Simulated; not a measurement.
Question: Charge is removed step by step from the 5p down level of the einsteinium ion Es+, starting from [Kr] 4d10 4f14 5s2 5p(up 3, down 3) 5d10 5f11 6s2 6p6 7s1. All-electron calculation, scalar-relativistic Kohn-Sham, r2SCAN, spin-polarised, spherical densities, finite nucleus; open shells are filled with parallel spins first (spin-orbit coupling, left out, can overturn this in heavy ions); meta-GGA in the generalised Kohn-Sham scheme; Fermi nuclear charge, rms radius 5.85 fm (estimated from 0.836 A^(1/3) + 0.57 fm). Program: a radial shooting solver on a logarithmic mesh with Libxc functionals. At the starting occupation the eigenvalue is -282.40 eV. Estimate the energy to remove one whole electron from this level, the eigenvalue at the end, and how far E(n) bends from a straight line.

Answer: Delta-SCF 290.22 eV; final eigenvalue -299.53 eV; the deviation from the straight line is -2.144 eV at 0.5 electron removed, the largest on the grid computed. Slater's transition state (half an electron removed) gives 290.67 eV. Integrating minus the eigenvalue over the occupation (Janak's theorem) gives 290.77 eV. In this scalar-relativistic scheme the density is built from large components alone, so the theorem holds only approximately. The mean slope of the eigenvalue, de/dn, is 17.1 eV per electron.

Run times: 5 timed runs behind this needed 0.31 to 0.33 s of wall time each (median 0.31 s), on one thread (processor not recorded).
